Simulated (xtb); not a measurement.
C9H12, triplet, at a GFN2-xTB geometry (a higher spin typed on purpose: for a closed-shell molecule this is an excited state). Base run: GFN2-xTB (xtb).

Input for xtb:
```
$ xtb mol.xyz --gfn 2 --uhf 2 --json

# file mol.xyz
21

C     -2.43845556    -1.58295786    -0.17446421
C     -1.24197668    -0.71101951    -0.08901651
C     -1.27777473     0.65544927    -0.09386595
C     -0.12222693     1.42802585    -0.01122690
C     -0.11461082     2.90766737    -0.01311012
C      1.20413069     0.72398135     0.08624695
C      1.27017564    -0.64099511     0.09329033
C      2.58762237    -1.35578488     0.19013481
C      0.09727611    -1.39423723     0.00935944
H     -2.50076667    -2.23451925     0.70182125
H     -3.35118623    -0.99580443    -0.24170971
H     -2.37367139    -2.23740107    -1.04841971
H     -2.23303238     1.16020278    -0.16406391
H      0.35266926     3.29325032     0.89901907
H     -1.12266172     3.30882257    -0.08697113
H      0.47963376     3.29037146    -0.84942077
H      2.08845806     1.33660313     0.14945446
H      3.41073927    -0.64846596     0.24874154
H      2.60849988    -1.99026061     1.07521912
H      2.73599768    -1.99315155    -0.68056494
H      0.12035998    -2.47042296     0.01280766
```

Variants of this job, named by their change:

```
change         ΔE vs base (mEh)  dipole (D)  SCF cycles
-------------  ----------------  ----------  ----------
base                      0.000        0.08          11
alpb = dmso             -11.310        0.10          11
etemp = 10                0.000        0.08          11
etemp = 10000           -84.857        0.08          11
etemp = 5000            -23.860        0.10          11
```

ALPB and GBSA are two models with their own fitted parameters for each solvent, which aren't always the measured dielectric constant.
